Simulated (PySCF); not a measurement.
**Nuclear quadrupole coupling in `OCC[SiH]1[SiH2][SiH2][SiH2][SiH2]1`**

Compound: C2H14OSi5.
Cartesian coordinates in Å at the GFN2-xTB level; atoms count from 1:
```xyz
22
C2H14OSi5 angstrom
O      0.8020    1.0373   -1.0452
C      1.7657    0.0150   -1.2401
C      2.2210   -0.5912    0.0752
Si     0.6829   -0.9699    1.1645
Si    -0.2060    1.0801    1.8658
Si    -1.9033    1.6232    0.3574
Si    -2.2181   -0.2057   -1.0534
Si    -0.9383   -1.9638   -0.2001
H      1.2434    1.8067   -0.6713
H      2.6121    0.4037   -1.8229
H      1.2609   -0.7427   -1.8446
H      2.8021   -1.4874   -0.1354
H      2.8884    0.1053    0.5867
H      1.2471   -1.8067    2.2415
H      0.8242    2.1342    1.9600
H     -0.6939    0.9904    3.2503
H     -1.6137    2.8703   -0.3632
H     -3.1473    1.9468    1.0770
H     -3.6381   -0.5839   -1.1452
H     -1.8622    0.0867   -2.4465
H     -0.3765   -2.8581   -1.2250
H     -1.7628   -2.8708    0.6136
```

Field gradients from the PBE0/pcSseg-1 density (PySCF, non-relativistic), principal values in atomic units, ordered |Vxx| ≤ |Vyy| ≤ |Vzz|:

| atom | Vxx | Vyy | Vzz |
| --- | --- | --- | --- |
| O1 | 0.1018 | 1.7653 | -1.8671 |

**Question.** Find the asymmetry η = (Vxx − Vyy)/Vzz and the couplings χ = eQV/h (234.96 MHz × Q in barn × V in au), with Q(17O) = −0.0256 b.

**Answer.** 
```tsv
atom	environment	nucleus	η	χzz (MHz)	χxx (MHz)	χyy (MHz)
O1	alcohol oxygen	17O	0.89	11.23	-0.61	-10.62
```

The tensor is traceless: Vxx + Vyy + Vzz = 0.

**Question.** What is Vzz at O1 in SI units (1 au = 9.71736 × 10²¹ V/m²)?

**Answer.** -1.8671 au = -18.143 × 10²¹ V/m².

**Question.** And the gradient at the other heavy atoms, for which no coupling is worked out here?

**Answer.** 
```json
{"atom": "C2", "environment": "carbinol carbon (C–OH)", "Vzz (au)": "0.395", "η": "0.19"}
{"atom": "C3", "environment": "sp3 carbon bound to silicon", "Vzz (au)": "-0.048", "η": "0.94"}
{"atom": "Si4", "environment": "SiH silicon", "Vzz (au)": "-0.117", "η": "0.38"}
{"atom": "Si5", "environment": "SiH2 silicon", "Vzz (au)": "-0.088", "η": "0.44"}
{"atom": "Si6", "environment": "SiH2 silicon", "Vzz (au)": "0.109", "η": "0.49"}
{"atom": "Si7", "environment": "SiH2 silicon", "Vzz (au)": "0.134", "η": "0.47"}
{"atom": "Si8", "environment": "SiH2 silicon", "Vzz (au)": "0.085", "η": "0.87"}
```

Were the hydrogens deuterons (Q(2H) = 0.00286 b), χzz would run from 107 kHz (H14 and H15) to 313 kHz (H9).

Isolated species at its GFN2-xTB geometry (one conformer only). GFN2-xTB bond lengths can be off by several hundredths of an ångström, more for odd bonds, and the gradients follow them. These gradients aren't converged with respect to the basis.

A run of the PBE0/pcSseg-1 NMR shielding calculation behind this (22 atoms in its input) took 76 s of wall time on one thread of Intel Xeon, with a peak memory of 1.1 GiB. The host was shared with other jobs, which can slow a run.
